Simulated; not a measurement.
Values are calculated unless marked as measured or tabulated.
Question: Th LXI, 30 electrons, occupied as [Ar] 3d10 4s2. Level of theory: scalar-relativistic Kohn-Sham, LDA (Slater exchange, VWN5 correlation), spin-polarised, spherical densities, finite nucleus; Fermi nuclear charge, rms radius 5.7848 fm (a radial shooting solver on a logarithmic mesh with Libxc functionals). Some entries of the table are withheld. Estimate them.

orbital  occ.  eigenvalue (eV)  <1/r> (bohr^-1)  <r^2> (bohr^2)
1s          2        -113480.9              (1)       0.0002788
2s          2        -23953.79            27.82        0.004160
2p          6              (2)            23.53             (3)
3s          2        -8498.468            10.48         0.02576
3p          6        -7566.861            9.276         0.02700
3d         10        -6767.616            8.630         0.02206
4s          2        -4218.110            5.191         0.09783

Answer: 
(1) 1s <1/r> (bohr^-1): 117.8
(2) 2p eigenvalue (eV): -20657.67
(3) 2p <r^2> (bohr^2): 0.003668

Run time: the run behind this took 0.15 s (wall time) on one thread (processor not recorded).
